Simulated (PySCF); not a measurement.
## Vertical excitation energies

Species: C6H10OSi.
SMILES: `C=C([SiH3])/C=C/OC=C`

Method used: TDDFT wB97X-D/def2-SVPD, vertical, gas phase, core orbitals frozen in the response (PySCF). One conformer (not necessarily the lowest) at the GFN2-xTB geometry, without solvent, vibrations or thermal averaging. Torsions of this conformer, `[CH2:1]=[CH:2][O:3]/[CH:4]=[CH:5]/[C:6](=[CH2:7])[SiH3:8]`: C1–C2–O3–C4 180°, C2–O3–C4–C5 180°, C4–C5–C6–C7 180°.

```json
{"state": "S1", "λ (nm)": "235.6", "E (eV)": "5.26", "f": "0.851", "|μ| (D)": "6.53", "symmetry": "A′", "main configurations (H = HOMO, L = LUMO)": "H→L (96%)"}
{"state": "S2", "λ (nm)": "195.5", "E (eV)": "6.34", "f": "0.0086", "|μ| (D)": "0.60", "symmetry": "A″", "main configurations (H = HOMO, L = LUMO)": "H→L+1 (71%), H→L+3 (11%)"}
{"state": "S3", "λ (nm)": "192.1", "E (eV)": "6.45", "f": "0.201", "|μ| (D)": "2.87", "symmetry": "A′", "main configurations (H = HOMO, L = LUMO)": "H→L+2 (94%)"}
{"state": "S4", "λ (nm)": "188.0", "E (eV)": "6.59", "f": "0.026", "|μ| (D)": "1.01", "symmetry": "A′", "main configurations (H = HOMO, L = LUMO)": "H→L+5 (86%)"}
{"state": "S5", "λ (nm)": "187.5", "E (eV)": "6.61", "f": "0.0045", "|μ| (D)": "0.43", "symmetry": "A″", "main configurations (H = HOMO, L = LUMO)": "H→L+4 (66%), H-2→L (13%)"}
{"state": "S6", "λ (nm)": "185.9", "E (eV)": "6.67", "f": "0.0065", "|μ| (D)": "0.51", "symmetry": "A″", "main configurations (H = HOMO, L = LUMO)": "H-2→L (80%), H→L+4 (10%)"}
{"state": "S7", "λ (nm)": "181.3", "E (eV)": "6.84", "f": "0.024", "|μ| (D)": "0.96", "symmetry": "A″", "main configurations (H = HOMO, L = LUMO)": "H→L+3 (39%), H→L+6 (38%)"}
{"state": "S8", "λ (nm)": "175.2", "E (eV)": "7.08", "f": "0.073", "|μ| (D)": "1.65", "symmetry": "A′", "main configurations (H = HOMO, L = LUMO)": "H-1→L (84%)"}
```

Triplets, Tamm–Dancoff:

```
state  E (eV)  λ (nm)  main configurations (H = HOMO, L = LUMO)
   T1    3.14   394.8                    H→L (82%), H-1→L (10%)
   T2    4.33   286.6                H→L+2 (48%), H-1→L+2 (36%)
   T3    4.89   253.5     H→L+5 (46%), H-3→L (21%), H-1→L (10%)
```

The lowest singlet comes at 236 nm (508 kJ/mol) in the ultraviolet; it is strong; its leading configuration is HOMO→LUMO (96%). The lowest level is also the most intense of those listed (f = 0.851). Löwdin shares by element: HOMO carbon 47% or more, oxygen 18% (atoms not listed hold the other 36%); LUMO carbon 74% or more (atoms not listed hold the other 26%). Of the 8 states listed, 5 reach f = 0.01 and none stays under 0.0005. The listed states span 1.81 eV, and the widest gap between neighbours is 1.08 eV (S1 to S2). Weighted by f, the mean energy of these states is 5.66 eV. Symmetry labels in Cs follow from the direction of the transition dipole and are given only for states with f of 0.002 or more. Singlets were solved by full linear response, triplets in the Tamm–Dancoff approximation.

The TDDFT wB97X-D/def2-SVPD run behind this (18 atoms in its input) took 1.9 min of wall time on one thread of Arm Neoverse N1, with a peak memory of 1.1 GiB. The host was shared, so the time is rough.
